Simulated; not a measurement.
Saddle point of C$_{2}$H$_{7}$GaS, closed shell (C₂H₇GaS ([CH3][Ga]([CH3])[SH]) → CH₃GaS ([CH3][Ga][S]) + CH₄; bonds formed: C2–H4; bonds broken: Ga1–C2, S3–H4), PBE0-D4/def2-TZVP structure:

```xyz
11
angstrom
Ga -0.5235 0.2164 -0.6642
C 1.1584 -1.0390 -0.0145
S -0.4774 -0.5567 -2.6282
H 0.5897 -1.0262 -1.3403
C -1.1730 1.3388 0.7856
H 0.6807 -1.5497 0.8263
H 1.7925 -1.7859 -0.5074
H 1.8314 -0.2563 0.3467
H -2.0507 1.8991 0.4634
H -0.3924 2.0392 1.0871
H -1.4358 0.7203 1.6454
```

Energies are electronic, without zero-point energy. Barriers and step energies count from the start structure reached by relaxing down the imaginary mode; all methods use the PBE0-D4 structures, on which another method's saddle can fall below an end. Program: an electronic-structure code. Basis: def2-TZVPP, with def2-QZVPP for the basis limit. Cores are frozen in the correlated methods. Filled d shells of the heavier atoms are correlated. The def2 sets are not built for correlating such inner shells, so the correlated values are less sure here. B3LYP uses VWN-RPA correlation. Extrapolation: Hartree–Fock as exp(−7.88 √X), correlation as X^−2.97.

| method | barrier (kJ/mol) | step energy (kJ/mol) |
| --- | --- | --- |
| SPW92 | 161.0 | 53.9 |
| PBE-D4 | 177.3 | 34.6 |
| BLYP-D4 | 192.3 | 22.5 |
| r2SCAN-D4 | ? | 39.9 |
| B97M-V | 198.3 | 29.8 |
| PBE0-D4 | 197.1 | 46.1 |
| B3LYP-D4 | 207.5 | 33.1 |
| r2SCAN0-D4 | 203.5 | 47.7 |
| BHLYP-D4 | 231.2 | 44.9 |
| CAM-B3LYP-D4 | 220.0 | 44.5 |
| wB97X-V | 222.1 | 52.5 |
| wB97M-V | ? | 47.0 |
| B2PLYP | 209.9 | 32.8 |
| PBE-QIDH | 209.3 | 51.2 |
| RPA on PBE | 213.8 | 40.5 |
| HF | ? | 40.6 |
| MP2 | 206.3 | 44.1 |
| CCSD | 228.8 | 48.6 |
| CCSD(T) | 214.9 | 44.5 |

Q: Fill in the withheld barriers. (An estimate is asked for; the value comes from the calculation.)

A: By the calculation: wB97M-V 215.5; HF 272.1; r2SCAN-D4 189.4 kJ/mol. Each is the energy of the saddle less that of the start structure, by the same method.

For comparison, the barrier by CCSD(T) at an estimated basis limit (MP2 extrapolated from triple and quadruple zeta, plus CCSD(T) − MP2 in triple zeta) is 209.0 kJ/mol.

No T1 diagnostic of these runs exceeds 0.016. The start structure is not quite a true minimum (one mode of 27i cm⁻¹).

Labels in which every atom is bracketed show which atoms are joined, not bond orders.

For scale, one of the runs: CCSD(T)/def2-TZVPP, 250 basis functions, launched by `dft run in.yaml --threads 8 --pin off --events-out ev --progress --plain --max-ram 19148MiB`. Hardware: 8 CPU threads of an Arm Neoverse V1, shared host. Wall time 100 s; peak host memory 5.2 GiB.
